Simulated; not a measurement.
Results of a calculation; reference values are marked as such.
Species: neutral radon. Configuration: [Rn] (the NIST ground configuration).

Code: a radial shooting solver on a logarithmic mesh with Libxc functionals. Model: scalar-relativistic Kohn-Sham, SCAN, spin-polarised, spherical densities, finite nucleus; meta-GGA in the generalised Kohn-Sham scheme; Fermi nuclear charge, rms radius 5.6915 fm.

Energy parts (hartree):
total: -23551.0185
kinetic: 26988.2978
electron-nucleus: -59070.9867
Hartree: 8952.7884
exchange-correlation: -421.1180

Orbitals (lengths in bohr, moments of r in powers of bohr; <r^-3> diverges for s and p1/2; r(90%) holds 90 % of the orbital's charge):
| orbital | occ. | eigenvalue (hartree) | r(90%) | <r^2> | <r^-3> | <r> |
|---|---|---|---|---|---|---|
| 1s | 2 | -3625.859 | 0.0277 | 0.0003153 | - | 0.01504 |
| 2s | 2 | -661.4787 | 0.0985 | 0.004749 | - | 0.06323 |
| 2p | 6 | -560.9285 | 0.0947 | 0.004118 | 35870 | 0.05799 |
| 3s | 2 | -162.7633 | 0.239 | 0.03043 | - | 0.1630 |
| 3p | 6 | -134.1904 | 0.248 | 0.03194 | 8481 | 0.1659 |
| 3d | 10 | -106.7041 | 0.233 | 0.02655 | 993.8 | 0.1507 |
| 4s | 2 | -39.07449 | 0.510 | 0.1433 | - | 0.3565 |
| 4p | 6 | -29.67963 | 0.551 | 0.1650 | 2142 | 0.3812 |
| 4d | 10 | -19.30301 | 0.592 | 0.1831 | 225.6 | 0.3986 |
| 4f | 14 | -8.03796 | 0.639 | 0.1964 | 47.94 | 0.4072 |
| 5s | 2 | -7.52589 | 1.09 | 0.6637 | - | 0.7705 |
| 5p | 6 | -4.79075 | 1.25 | 0.8524 | 441.8 | 0.8708 |
| 5d | 10 | -1.73098 | 1.59 | 1.329 | 34.52 | 1.077 |
| 6s | 2 | -0.82551 | 2.73 | 3.991 | - | 1.881 |
| 6p | 6 | -0.29600 | 3.67 | 6.940 | 47.32 | 2.462 |

The highest occupied level is 6p at -8.054 eV. For comparison, the ionisation energy in NIST's Atomic Spectra Database is 10.749 eV (measured). In exact Kohn-Sham theory the highest level is minus the ionisation energy, but local and semilocal functionals leave it too shallow, through self-interaction and a potential that decays too fast; potentials with the right tail come closer. The density falls to 0.001 e/bohr^3 at r = 4.55 bohr.

Beside tabulated values, note that scalar-relativistic runs lack spin-orbit coupling.

Cost: the calculation behind this needed 0.3 s of wall time on one thread (processor not recorded).
